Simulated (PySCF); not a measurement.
Job file and geometry (Å, from GFN2-xTB) of an NMR shielding run on `C=C[C@@H](F)/C(=C/[SiH3])CO[SiH3]`, C$_{6}$H$_{13}$FOSi$_{2}$, PySCF, GIAO PBE0/pcSseg-1 NMR shielding, non-relativistic, gas phase; density fitting, a coarse starting grid and PySCF grid level 2 are the driver's defaults:

```
$ OMP_NUM_THREADS=1 python probes_run.py task.json out

{"job": {"kind": "nmr", "xc": "PBE0", "basis": "pcSseg-1"}, "charge": 0, "multiplicity": 1}
C     -2.178574    -2.007934    -0.134156
C     -2.187010    -0.703982     0.062145
C     -1.761303     0.301794    -0.967098
F     -2.681079     1.332975    -1.017559
C     -0.388551     0.828930    -0.607047
C     -0.171825     2.064077    -0.171638
Si     1.498829     2.736952     0.373936
C      0.698810    -0.209753    -0.663565
O      0.854582    -0.760359     0.611704
Si     1.826275    -1.955322     1.106409
H     -1.893904    -2.440801    -1.079664
H     -2.453006    -2.698250     0.643925
H     -2.475228    -0.272326     1.009488
H     -1.748026    -0.139670    -1.973918
H     -1.025911     2.726906    -0.113443
H      2.137372     1.861127     1.355855
H      1.262300     4.056400     0.963028
H      2.369044     2.873040    -0.801959
H      1.641143     0.252454    -0.981822
H      0.445890    -1.001520    -1.380043
H      3.236759    -1.638132     0.860109
H      1.465230    -1.973053     2.512710
H      1.523431    -3.206568     0.402681
```

Question: What does the program print?

Answer: 
```
coarse grid: 20000 points
cycle   1  E = -989.4830560715  dE =  1.118e+00  |g| = 8.333e-01  |ddm| = 4.313e+00
cycle   2  E = -989.3178071170  dE =  1.652e-01  |g| = 1.272e+00  |ddm| = 1.869e+00
cycle   3  E = -989.6089653935  dE = -2.912e-01  |g| = 1.185e-01  |ddm| = 1.300e+00
cycle   4  E = -989.6114648289  dE = -2.499e-03  |g| = 4.736e-02  |ddm| = 1.400e-01
cycle   5  E = -989.6119324028  dE = -4.676e-04  |g| = 1.242e-02  |ddm| = 4.790e-02
cycle   6  E = -989.6119585799  dE = -2.618e-05  |g| = 5.564e-03  |ddm| = 1.339e-02
cycle   7  E = -989.6119659153  dE = -7.335e-06  |g| = 1.317e-03  |ddm| = 5.163e-03
final grid: 183752 points
cycle   8  E = -989.6892390404  dE = -6.236e-05  |g| = 1.057e-02  |ddm| = 4.936e-02
cycle   9  E = -989.6892214205  dE =  1.762e-05  |g| = 1.464e-02  |ddm| = 1.951e-02
cycle  10  E = -989.6892611815  dE = -3.976e-05  |g| = 1.532e-03  |ddm| = 1.167e-02
cycle  11  E = -989.6892616540  dE = -4.725e-07  |g| = 2.605e-04  |ddm| = 1.674e-03
cycle  12  E = -989.6892616677  dE = -1.368e-08  |g| = 1.127e-04  |ddm| = 4.099e-04
cycle  13  E = -989.6892616698  dE = -2.165e-09  |g| = 3.658e-05  |ddm| = 1.262e-04
cycle  14  E = -989.6892616700  dE = -2.130e-10  |g| = 1.247e-05  |ddm| = 3.614e-05
converged SCF energy = -989.6892616700

GIAO shielding tensors (ppm)
atom      isotropic    diamagn.    paramagn.     s11        s22        s33       span
  0 C       63.947     254.981    -191.034    -48.180     73.592    166.430    214.610
  1 C       39.412     257.315    -217.903    -80.148     53.260    145.124    225.272
  2 C       84.719     245.519    -160.800     64.837     71.853    117.469     52.632
  3 F      379.848     471.583     -91.735    366.954    372.947    399.643     32.689
  4 C       21.492     264.030    -242.538   -104.227     26.811    141.892    246.119
  5 C       62.563     256.123    -193.560    -43.942     48.205    183.426    227.368
  6 Si     436.512     880.689    -444.177    412.542    429.776    467.218     54.676
  7 C      121.272     247.582    -126.311    101.815    109.297    152.703     50.888
  8 O      312.738     403.220     -90.481    278.845    313.059    346.311     67.467
  9 Si     387.909     881.918    -494.009    344.094    347.187    472.447    128.353
 10 H       26.126      32.063      -5.938     21.788     26.234     30.355      8.567
 11 H       26.244      29.845      -3.601     23.060     26.117     29.554      6.494
 12 H       25.645      32.668      -7.024     22.524     26.101     28.310      5.786
 13 H       26.358      31.471      -5.113     22.990     27.310     28.774      5.784
 14 H       25.129      32.811      -7.682     22.635     23.054     29.698      7.063
 15 H       27.409      30.428      -3.019     23.119     27.953     31.155      8.036
 16 H       27.583      28.726      -1.143     24.110     25.688     32.949      8.839
 17 H       27.340      29.357      -2.018     24.057     25.714     32.248      8.191
 18 H       27.447      33.375      -5.928     24.763     26.516     31.061      6.298
 19 H       27.881      33.625      -5.744     25.282     27.068     31.294      6.012
 20 H       26.845      29.936      -3.091     23.273     25.313     31.948      8.676
 21 H       26.981      30.929      -3.948     23.342     25.156     32.444      9.102
 22 H       26.959      30.474      -3.515     23.252     25.850     31.774      8.522
```

Question: Turn these shieldings into chemical shifts. References, each an isolated molecule treated in the same way: TMS for ¹³C (186.93 ppm), ²⁹Si (349.16 ppm), ¹H (31.72 ppm); ¹⁹F (170.95 ppm) against CFCl3; ¹⁷O (336.08 ppm) vs H2O.

Answer: Averaging equivalent atoms: C 4: 165.4; C 1: 147.5; C 5: 124.4; C 0: 123.0; C 2: 102.2; C 7: 65.7; F 3: -208.9; Si 9: -38.8; Si 6: -87.4; O 8: 23.3; H 14: 6.59; H 12: 6.07; H 10: 5.59; H 11: 5.47; H 13: 5.36; H 20/21/22: 4.79; H 15/16/17: 4.27; H 18: 4.27; H 19: 3.84 ppm. Unscaled 19F shifts against computed CFCl3 carry errors that often reach 10 to 50 ppm. Experimental scales use liquid or dissolved standards, which lie at an offset from isolated H2O (liquid H2O: subtract about 36 ppm).

Size and cost of the density-fitted run: 249 basis functions, 2.1 min wall time on 1 thread of an Arm Neoverse N1, shared host; peak memory 1.2 GiB.
